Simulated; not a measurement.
Cost and result for the atomization energy of `C[O][Ga]([SH])[O]C` (13 atoms, 12 bonds).

```xyz
13

C    -2.1875   -1.0974   -0.1597
O    -0.9711   -0.4710   -0.4840
Ga    0.2089    0.0500    0.7342
S    -0.0960   -0.2770    2.8726
O     1.6730    0.8503    0.1478
C     1.9091    1.0698   -1.2262
H    -3.0262   -0.4151   -0.3363
H    -2.2413   -1.4323    0.8845
H    -2.3227   -1.9765   -0.7976
H     1.0888    0.2879    3.1638
H     2.8196    0.5433   -1.5309
H     2.0583    2.1398   -1.4036
H     1.0872    0.7282   -1.8646
```

Charge 0, multiplicity 1. Correlated methods include outer-core shells of Ga, which these sets cover unevenly. Scalar relativity is left out up to krypton. The structure was optimised at the PBE0-D4/def2-TZVP level. It is one conformer, not always the lowest. Program: an electronic-structure code. All runs use 2 threads of an AMD EPYC 7R13 on a shared host and a share of an NVIDIA H100 80 GB. Times are those of one run each, without the atoms' runs, and a repeat can differ threefold. Electronic energies, without spin–orbit coupling; frozen cores. CCSD(T)/CBS adds CCSD(T) − MP2 in def2-TZVPP to the MP2 limit, and its time is that of the two runs behind it. T1 = 0.014. With those shells the extrapolation isn't a true limit. B3LYP takes the VWN-RPA correlation (the form of Gaussian; ORCA's B3LYP/G).

CCSD(T)/CBS is a level of theory with its own doubt, some kJ/mol a heavy atom from the limit and from the frozen cores, so smaller differences don't rank the functionals.

```csv
level,functions,wall time,atomization (kcal/mol),difference from CCSD(T)/CBS,per bond
PBE0-D4/def2-TZVPP,312,2.7 s,1113.8,-6.6,-0.6
B3LYP-D4/def2-TZVPP (with forces),312,2.7 s,1110.4,-10.0,-0.8
B2PLYP/def2-TZVPP,312,2.7 s,1103.0,-17.4,-1.5
r2SCAN-D4/def2-TZVPP (with forces),312,2.8 s,1121.3,0.9,0.1
ωB97X-V/def2-TZVPP,312,2.9 s,1120.5,0.1,0.0
PBE-D4/def2-TZVPP (with forces),312,3.4 s,1137.2,16.8,1.4
ωB97M-V/def2-TZVPP (with forces),312,3.4 s,1117.4,-3.0,-0.3
MP2/def2-QZVPP,597,5.5 s,1131.4,11.0,0.9
CCSD(T)/def2-TZVPP,312,6 s,1093.0,-27.4,-2.3
CCSD(T)/CBS(def2),–,12 s,1120.4,0.0,0.0
```

From PBE to PBE0 (25 % exact exchange), in def2-TZVPP and without D4, the atomization energy moves by −22.4 kcal/mol: exact exchange takes away binding that semilocal exchange gives to molecules. The D4 term adds +10.9 kcal/mol with B3LYP and +5.8 kcal/mol with PBE0; it sums over pairs of atoms, weighted by their polarisabilities, and B3LYP, whose exchange is more repulsive, gets the larger term. In def2-TZVPP, CCSD(T) changes the Hartree–Fock value by +301.2 kcal/mol (the triples alone add +18.4 kcal/mol) and MP2 changes it by +323.4 kcal/mol; breaking electron pairs costs correlation energy, which Hartree–Fock lacks.
